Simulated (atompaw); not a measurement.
Building the PAW (atompaw) potential for actinium (PBE, scalar-relativistic).

atompaw 4.2.0.5 input, output lines left out:

```
Ac 89
GGA-PBE scalarrelativistic loggrid 2001 logderivrange -5 5 251
7 7 6 5 0 0
7 0 1.5
7 1 0.5
6 2 1
5 3 0
0 0 0
c
c
c
c
c
v
v
c
c
c
c
v
v
c
c
c
v
c
v
3
3.00 2.65 2.65 2.95
n
n
y
0.9
n
y
2.3
n
custom rrkj vanderbiltortho gaussian
bessel
2.65
2.50
2.80
2.85
3.00
3.00
1.60
1.60
```

All-electron outer shells of the reference configuration (PBE, scalar-relativistic, ld1.x):

```json
{"shell": "5p", "level (eV)": "-175.81", "outermost node (bohr)": "0.43", "outermost maximum (bohr)": "0.75"}
{"shell": "5d", "level (eV)": "-80.80", "outermost node (bohr)": "0.45", "outermost maximum (bohr)": "0.86"}
{"shell": "6s", "level (eV)": "-41.26", "outermost node (bohr)": "0.84", "outermost maximum (bohr)": "1.45"}
{"shell": "6p", "level (eV)": "-20.78", "outermost node (bohr)": "0.95", "outermost maximum (bohr)": "1.75"}
{"shell": "7s", "level (eV)": "-4.34", "outermost node (bohr)": "1.90", "outermost maximum (bohr)": "3.71"}
{"shell": "6d", "level (eV)": "-2.74", "outermost node (bohr)": "1.17", "outermost maximum (bohr)": "2.62"}
{"shell": "7p", "level (eV)": "-1.49", "outermost node (bohr)": "2.39", "outermost maximum (bohr)": "5.20"}
{"shell": "5f", "level (eV)": "-0.58", "outermost node (bohr)": "0.47", "outermost maximum (bohr)": "1.27"}
```

Does the generator finish with these settings?

Yes, a potential is produced.

Estimate the cutoffs (Ry, on a coarse ladder) from which the occupation-weighted sum of valence levels, in a spherical-Bessel basis at the reference potential, stays within 10 and 1 mRy of its value at 400 Ry.

12 Ry and 18 Ry. The cutoffs count occupied waves only; the empty 5f level needs 45 Ry at the loose tolerance.

What does a ghost test show?

No extra level below or beside the all-electron valence levels (s, p, d, f tested).

Is the overlap operator S = 1 + Σ q|β⟩⟨β| positive definite (Bessel basis up to 400 Ry)?

Barely: its lowest eigenvalue is 0.027 (s channel).

The atompaw run behind this took 47 s (wall time) on one thread (processor not recorded).
